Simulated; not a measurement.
Values are calculated unless marked as measured or tabulated.
Isoelectronic series with 36 electrons, each ion in its NIST ground configuration. Level of theory: Dirac Kohn-Sham, PBE, spin-unpolarised, spherical densities, finite nucleus; Fermi nuclear charge, rms radius of each element as measured or else 0.836 A^(1/3) + 0.57 fm (a radial shooting solver on a logarithmic mesh with Libxc functionals). Total energies (hartree) and mean radii <r> (bohr):

| ion | configuration | E (hartree) | 4p3/2 | 4p1/2 | 4s1/2 | 3d5/2 |
|---|---|---|---|---|---|---|
| Kr | [Kr] | -2790.45584 | 1.962 | 1.914 | 1.572 | 0.5575 |
| Nb5+ | [Kr] | -3815.18980 | 1.236 | 1.212 | 1.123 | 0.4336 |
| Pd10+ | [Kr] | -5018.03249 | 0.9415 | 0.9213 | 0.8835 | 0.3565 |
| Sb15+ | [Kr] | -6402.82805 | 0.7679 | 0.7489 | 0.7308 | 0.3033 |
| Ba20+ | [Kr] | -7974.7324 | 0.6506 | 0.6319 | 0.6235 | 0.2641 |
| Pm25+ | [Kr] | -9740.0905 | 0.5651 | 0.5462 | 0.5431 | 0.2340 |
| Dy30+ | [Kr] | -11706.4859 | 0.4997 | 0.4802 | 0.4804 | 0.2101 |
| Lu35+ | [Kr] | -13883.1201 | 0.4479 | 0.4276 | 0.4298 | 0.1907 |
| Os40+ | [Kr] | -16281.0342 | 0.4057 | 0.3845 | 0.3879 | 0.1745 |
| Tl45+ | [Kr] | -18913.4281 | 0.3705 | 0.3483 | 0.3526 | 0.1608 |
| Rn50+ | [Kr] | -21796.0526 | 0.3408 | 0.3174 | 0.3222 | 0.1491 |
| Pa55+ | [Kr] | -24949.4618 | 0.3154 | 0.2906 | 0.2958 | 0.1390 |
| Cm60+ | [Kr] | -28397.3065 | 0.2932 | 0.2670 | 0.2724 | 0.1301 |
| Md65+ | [Kr] | -32170.9997 | 0.2738 | 0.2459 | 0.2515 | 0.1223 |

Time and hardware: 14 timed runs behind this took 0.11 to 0.13 s of wall time each (median 0.12 s), on one thread (processor not recorded).
